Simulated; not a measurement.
Reaction (cleavage of the Ge–B bond): `C[B]([GeH3])[AlH][F]` + `N=C=O` → `O=C=[N][GeH3]` + `C[BH][AlH][F]`

Gas-phase electronic energies from the program, PBE0-D4/def2-TZVP geometries. CCSD(T)/CBS adds triple-zeta CCSD(T) − MP2 to the extrapolated MP2 energy (def2 sets, frozen cores). This one scheme is used for every species. DFT in def2-TZVPP. B3LYP here is the variant with VWN-RPA as its local correlation; programs differ in this. For Ge outer-core shells are correlated without core-valence functions, which leaves a few kJ/mol of doubt a bond. Scalar relativity is left out up to krypton. Each species was taken in one conformer, which may not be the lowest.

```
             level  ΔE (kJ/mol)
         revPBE-D4        -24.3
          B3LYP-D4        -39.3
          BHLYP-D4        -49.8
           r2SCAN0        -38.4
         CAM-B3LYP        -48.8
       HF/def2-SVP        -75.2
     CCSD/def2-SVP        -49.9
CCSD(T)/def2-TZVPP        -41.9
```

(1) What does CCSD(T)/CBS give? (An estimate is asked.)

Largest T1 diagnostic among the species: 0.018.

Results:

(1) Computed: -37.7 kJ/mol. The listed levels differ from it by 13.4, -1.6, -12.1, -0.7, -11.1, -37.5, -12.2, -4.2 kJ/mol.

The D4 term adds +4.8 kJ/mol with B3LYP and +2.8 kJ/mol with PBE0; it sums over pairs of atoms, weighted by their polarisabilities, and B3LYP, whose exchange is more repulsive, gets the larger term. Leaving LDA and LC-ωPBE aside and taking each functional with its dispersion term where it has one, the values, not all of them listed here, spread over 28.1 kJ/mol, from BHLYP-D4 to PBE-D4. LDA lies +8.2 kJ/mol from PBE without D4.

CCSD(T)/CBS has its own doubt, a few kJ/mol and more with outer-core shells, so smaller differences from it don't rank the levels.

Wall-clock times of runs on species here (4 to 12 atoms): revPBE-D4/def2-TZVPP single point (4 runs), 1 to 3.4 s each; LC-wPBE/def2-TZVPP single point (3 runs), 2 to 4.4 s each; CCSD(T)/def2-SVP single point (4 runs), 0.55 to 15 s each; PBE0-D4/def2-TZVP vibrational analysis (4 runs), 16 s to 4.2 min each. They ran on 2 to 4 threads of various AMD EPYC and Arm Neoverse processors (where recorded). Some hosts were shared with other jobs. The program was a development build.
